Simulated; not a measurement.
Species: Hs6+. Configuration: [Rn] 5f14 6d2. Method: Dirac Kohn-Sham, PBEsol, spin-unpolarised, spherical densities, finite nucleus; open shells are shared between the two j in proportion to 2j + 1; Fermi nuclear charge, rms radius 5.97 fm (estimated from 0.836 A^(1/3) + 0.57 fm); computed with a radial shooting solver on a logarithmic mesh with Libxc functionals.

Unscreened Slater integrals over Kohn-Sham orbitals (hartree). Large and small components are both included.

F0(6d5/2,6d5/2): 0.53779
F2(6d5/2,6d5/2): 0.29531
F4(6d5/2,6d5/2): 0.20166
F0(6d5/2,6d3/2): 0.54880
F2(6d5/2,6d3/2): 0.30044
G2(6d5/2,6d3/2): 0.29918
G4(6d5/2,6d3/2): 0.20431
F0(6d5/2,6p3/2): 0.59510
F2(6d5/2,6p3/2): 0.30855
G1(6d5/2,6p3/2): 0.36008
G3(6d5/2,6p3/2): 0.22916
F0(6d5/2,5f7/2): 0.65646
F2(6d5/2,5f7/2): 0.21209
F4(6d5/2,5f7/2): 0.10948
G1(6d5/2,5f7/2): 0.079531
G3(6d5/2,5f7/2): 0.070992
G5(6d5/2,5f7/2): 0.057121
F0(6d3/2,6d3/2): 0.56083
F2(6d3/2,6d3/2): 0.30738
F0(6d3/2,6p3/2): 0.61194
F2(6d3/2,6p3/2): 0.32363
G1(6d3/2,6p3/2): 0.39233
G3(6d3/2,6p3/2): 0.24895
F0(6d3/2,5f7/2): 0.68087
F2(6d3/2,5f7/2): 0.23000
G3(6d3/2,5f7/2): 0.082286
G5(6d3/2,5f7/2): 0.065497
F0(6p3/2,6p3/2): 0.68697
F2(6p3/2,6p3/2): 0.37949
F0(6p3/2,5f7/2): 0.80281
F2(6p3/2,5f7/2): 0.32454
G2(6p3/2,5f7/2): 0.15902
G4(6p3/2,5f7/2): 0.12647
F0(5f7/2,5f7/2): 1.1212
F2(5f7/2,5f7/2): 0.56904
F4(5f7/2,5f7/2): 0.37776
F6(5f7/2,5f7/2): 0.28000

Time and hardware: the run behind this took 0.16 s on one thread (processor not recorded).
